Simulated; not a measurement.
The numbers below are computed, except where a source is named.
Problem. Valence configurations of Db IV (all share [Rn]). Code: a radial shooting solver on a logarithmic mesh with Libxc functionals. Model: Dirac Kohn-Sham, LDA (Slater exchange, Perdew-Wang correlation), spin-unpolarised, spherical densities, point nucleus; open shells are shared between the two j in proportion to 2j + 1. Order these by energy: 5f14 6d1 7s1; 5f13 6d3; 5f13 6d1 7s1 7p1; 5f14 6d1 7p1; 5f14 7p2; 5f13.5 6d2 7p0.5; 5f12 6d3.5 7p0.5; 5f13 6d2 7p1; 5f14 6d2; 5f12 6d4.

Solution. From the lowest, in eV above it: 5f14 6d1 7s1 0.000; 5f14 6d2 1.007; 5f14 6d1 7p1 9.229; 5f13.5 6d2 7p0.5 17.063; 5f14 7p2 18.566; 5f13 6d3 25.631; 5f13 6d2 7p1 34.945; 5f13 6d1 7s1 7p1 35.381; 5f12 6d4 54.418; 5f12 6d3.5 7p0.5 59.481. NIST lists [Rn] 5f14 6d2 as the ground configuration; this level of theory puts 5f14 6d1 7s1 lower, by 1.007 eV. The energies are those of spherical spin-averaged densities, not of single terms.

Run times: 10 timed runs behind this needed 0.24 to 0.27 s of wall time each (median 0.26 s), on one thread (processor not recorded).
